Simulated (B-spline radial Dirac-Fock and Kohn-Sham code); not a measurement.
# Auger decay of the N4 hole in Md³⁺

System: mendelevium as Md³⁺ in the configuration 1s2 2s2 2p6 3s2 3p6 3d10 4s2 4p6 4d10 4f14 5s2 5p6 5d10 5f12 6s2 6p6, inside a Watson sphere of charge -3 and radius 2.4 Å (a model of the Madelung potential; inside it an electron's potential energy is raised by 18.0 eV).

The computed values come from a radial B-spline solver: independent-particle radiative and Coulomb Auger rates from relativistic LDA hole-state orbitals, with Dirac-Fock energies. Kinetic energies are configuration averages from the vacuum level; the two-hole energies are estimated from single-hole states.

```
transition  kinetic energy (eV)  width (meV)  share (%)
   N4-N5P3                18.03         20.3        0.3
   N4-N5O6                26.57         44.4        0.7
   N4-N5O7                29.13         59.6        0.9
   N4-N6O2                    –          787       12.5
   N4-N7O2                    –         93.8        1.5
   N4-N6O3                    –          883       14.0
   N4-N7O3                    –         58.5        0.9
   N4-N6O4                    –          891       14.1
   N4-N6O5                    –          925       14.6
   N4-N7O4                    –          932       14.8
   N4-N7O5                    –         37.9        0.6
   N4-N6P1                    –          174        2.7
   N4-N6P2                    –          137        2.2
   N4-O1O4                433.4         82.6        1.3
   N4-N6P3                    –          125        2.0
   N4-N6O6                    –         85.2        1.3
   N4-N6O7                    –         79.9        1.3
   N4-O2O4                521.7         62.3        1.0
   N4-O1O6                591.3         22.4        0.4
   N4-O3O4                621.7          125        2.0
   N4-O4O4                749.6         84.1        1.3
   N4-O4O5                764.7          163        2.6
   N4-O4O6                908.2         80.6        1.3
   N4-O4O7                909.8          111        1.8
```

A dash stands for an energy that rests on an unreliable hole state.

Coster-Kronig rates are the weakest part of this model and often come out 1.5 to 2.5 times too large. The listed channels hold 96 % of the non-radiative rate. Summed by principal shells, of 6.32 eV in all: NNO 77.6 %, NOO 13.8 %, NNP 7.7 %, NOP 1.0 %.
